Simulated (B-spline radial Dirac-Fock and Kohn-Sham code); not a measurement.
# Binding energies of Ge³⁺

System: the Ge³⁺ ion, configuration [Ar] 3d10 4s1, inside a Watson sphere of charge -3 and radius 3 Å (a model of the Madelung potential; inside it an electron's potential energy is raised by 14.4 eV); nuclear rms radius 4.0742 fm (A = 74).

Method: Dirac-Fock (average of configuration) total-energy differences with a finite nucleus, the Breit interaction including its frequency dependence, and self-energy and vacuum-polarisation corrections. Computed with an atomic code on a B-spline grid. Correlation energy is missing from these numbers. Energies are counted from the vacuum level. Subshells whose hole state is unreliable or did not converge are left out.

All terms are in eV, carry their sign (relaxation lowers the binding energy) and add up to the binding energy; ⟨r⟩ is the mean radius of the orbital in the initial state.

```
subshell  −ε (Koopmans)  relaxation   Gaunt  retardation  self-energy  vacuum polarisation  binding energy  ⟨r⟩ (bohr)
      1s        11205.7      -48.07  -16.16         1.07        -8.06                 0.78         11135.3       0.047
      2s         1474.1      -23.35   -1.14         0.03        -0.86                 0.08          1448.9       0.209
   2p1/2         1307.6      -25.40   -2.15         0.23         0.10                -0.01          1280.3       0.181
   2p3/2         1275.3      -25.02   -1.50         0.25         0.03                -0.01          1249.1       0.185
   3p1/2          164.2       -5.13   -0.24         0.03         0.01                 0.00           158.9       0.639
   3p3/2          159.7       -4.95   -0.14         0.03         0.00                 0.00           154.6       0.649
   3d3/2          63.35       -4.62   -0.01         0.00         0.01                 0.00           58.73       0.713
   3d5/2          62.70       -4.54    0.02         0.00         0.01                 0.00           58.18       0.718
      4s          30.33       -0.10   -0.01         0.00        -0.01                 0.00           30.20       1.896
```

For the deepest level, K (1s), the Breit terms make up -0.136 % of the binding energy, QED -0.065 % and orbital relaxation -0.432 %.

Spin-orbit splittings: 2p 31.26 eV, 3p 4.29 eV, 3d 0.55 eV.
